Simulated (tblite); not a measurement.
Species: C₅H₂FNO (charge -1 and doublet state).
InChI=1S/C5H2FNO/c6-5-4(3-7)1-2-8-5/h1-2H/q-1

Calculated harmonic vibrations of the isolated species, GFN2-xTB (tblite), most abundant isotopes, no scaling. The method is semi-empirical: single wavenumbers can be off by several per cent or more. Open shells enter through the occupations alone, without spin polarisation, and single modes of such species can be off by tens of per cent.

Harmonic wavenumbers (cm⁻¹): 123.9, 148.1, 211.7, 337.5, 419.1, 473.6, 519.0, 549.1, 565.4, 665.3, 710.9, 810.7, 821.2, 985.9, 1013.7, 1031.4, 1119.6, 1226.5, 1268.7, 1431.2, 1546.2, 2259.8, 3090.7, 3109.5.

A = 3640, B = 1871, C = 1261 MHz; mass 111.012 u (most abundant isotopes); point group C1, symmetry number 1; spin multiplicity 2.

Task: Zero-point energy?

Result: ½Σν̃ = 12219 cm⁻¹ = 34.94 kcal/mol.

Task: What is S at 500 K and 1 bar for an ideal gas of classical rigid rotors and harmonic oscillators?

Result: Translation 42.62, rotation 29.56, vibration 25.75, spin (R ln 2) 1.38: S = 99.3 cal/(mol K).

Task: And Cp and H(500 K) − H(0)?

Result: Cp = 36.11 cal/(mol K), of which vibrations give 28.16 (their classical limit is 24 R = 47.7); H(500 K) − H(0) = 11.21 kcal/mol without the zero-point energy, 7.24 from vibrations.

Task: Blend soft modes into free rotors: weight 1/[1 + (100 cm⁻¹/ν̃)⁴] for the oscillator and the rest for a rotor with moment μB/(μ + B), μ = h/(8π²ν), B = 10⁻⁴⁴ kg m². What vibrational entropy results?

Result: 25.34 cal/(mol K) in place of 25.75, which changes −T·S at 500 K by +0.20 kcal/mol.

Task: Which modes carry the vibrational entropy at 500 K?

Result: 123.9 cm⁻¹: 4.05; 148.1 cm⁻¹: 3.70; 211.7 cm⁻¹: 3.00; 337.5 cm⁻¹: 2.12; 419.1 cm⁻¹: 1.73; 473.6 cm⁻¹: 1.52 cal/(mol K); the other 18 give 9.63 together.

Task: How do the functions run with temperature in this model?

Result: 
```tsv
T (K)	S (cal/(mol K))	Cp (cal/(mol K))	H − H(0) (kcal/mol)	G − H(0) (kcal/mol)	ln q(vib)
150	69.0	16.0	1.68	-8.67	0.87
250	78.8	23.1	3.64	-16.07	2.10
298.15	83.2	26.2	4.83	-19.97	2.76
400	91.7	31.9	7.80	-28.88	4.21
600	106.2	39.4	14.99	-48.72	7.12
900	123.4	45.5	27.82	-83.28	11.20
```

q(vib) and H(0) count from the zero-point level.

Task: What must be added to the electronic energy to get the Gibbs energy at 500 K and 1 bar?

Result: ZPE + [H(500 K) − H(0)] − T·S = 34.94 + 11.21 − 49.65 = -3.50 kcal/mol.

Hindered rotation and anharmonicity are outside this model. The structure is chiral; the term R ln 2 for an equal mix with its mirror image is left out.

Time: 0.18 s wall. Hardware: an Arm Neoverse V2 with one thread, shared host. This covers the Hessian and the dipole derivatives.
